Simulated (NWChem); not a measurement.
Species: AlH$_{3}$O$_{2}$F$_{2}$; SMILES of its parts O.[F][Al]([OH])[F]

```xyz
8

Al    -0.0107    -0.2178     0.1601
F      1.4603     0.2877     0.7895
F     -1.3795     0.4472     0.8595
O     -0.1643    -1.7625    -0.5204
H      0.5489    -2.3913    -0.6246
O      0.0166     1.1604    -1.2473
H     -0.7569     1.7216    -1.0809
H      0.8008     1.7044    -1.0762
```
Atoms are numbered in this order, from 1.

Program: NWChem. Geometry: optimised at PBE0/def2-SVP. Level r2SCAN/def2-SVP: energy and gradient on several grids; changes count from the extra-fine grid, which is no exact limit either.

```
grid     size of the energy change (μHa)  largest change of a gradient component (μHa/bohr)  time, medium = 1 (rough)
-------  -------------------------------  -------------------------------------------------  ------------------------
xcoarse                             6000                                               4000                   about 1
coarse                               300                                                300                   about 1
medium                                60                                                100                   about 1
fine                                  30                                                 80                   about 1
xfine                               < 10                                               < 30                         3
```
